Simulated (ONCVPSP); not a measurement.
# Pseudopotential generation for Th (Z = 90): ONCV, LDA (Perdew-Wang 92), scalar-relativistic.

ONCVPSP 4.0.1 input, shortened (lines: element, Z, core and valence counts, functional; n l f; lmax; l rc ep ncon nbas qcut; lloc lpopt rc5 dvloc0; l nproj debl; icmod fcfact rcfact), LDA (Perdew-Wang 92), scalar-relativistic:

```
  Th 90.00   12    5  -001012      upf
    1    0    2.00
    2    0    2.00
    2    1    6.00
    3    0    2.00
    3    1    6.00
    3    2   10.00
    4    0    2.00
    4    1    6.00
    4    2   10.00
    4    3   14.00
    5    0    2.00
    5    1    6.00
    5    2   10.00
    6    0    2.00
    6    1    6.00
    6    2    2.00
    7    0    2.00
    3
    0    2.55    0.00    4    8    5.60
    1    2.85    0.00    4    7    5.20
    2    1.25    0.00    4    9   13.10
    3    3.05    0.34    3    7    3.20
    4    5    1.10   -1.00
    0    2    0.90
    1    2    0.30
    2    2    1.10
    3    2    2.10
    3    3.75    1.05
```

In the p channel the program set the typed energies aside and used -0.863, 0.250 Ha. In the f channel the program set the typed energies aside and used -0.147, 1.953 Ha.

All-electron outer shells of the reference configuration (LDA (PZ), scalar-relativistic, ld1.x):

| shell | level (eV) | outermost node (bohr) | outermost maximum (bohr) |
| --- | --- | --- | --- |
| 5d | -90.96 | 0.44 | 0.84 |
| 6s | -46.16 | 0.81 | 1.40 |
| 6p | -23.48 | 0.92 | 1.67 |
| 7s | -4.57 | 1.82 | 3.49 |
| 6d | -3.21 | 1.13 | 2.43 |

What the tests gave:

* Cutoffs needed: 39 Ha and 45 Ha (the cutoffs (Ha) at which the residual kinetic energy of the hardest occupied pseudo-wave falls to 1 and 0.1 mHa per electron)
* Ghost test: ghosts flagged at negative energy: s at -327.0 eV, p at -118.5 eV, f at -172.0 eV; no localised positive-energy state flagged; a true bound ghost makes a file unfit for plane-wave use
* Largest excitation error: -88 meV (all-electron minus pseudo) for 5d10 6s1 6p6 6d2 7s2, out of 4 test configurations
* rms error of d²Exc/dni dnj: 3.69 mHa without and 2.67 mHa with the model core

Generation and tests took about 11 s on one core of a shared server CPU.
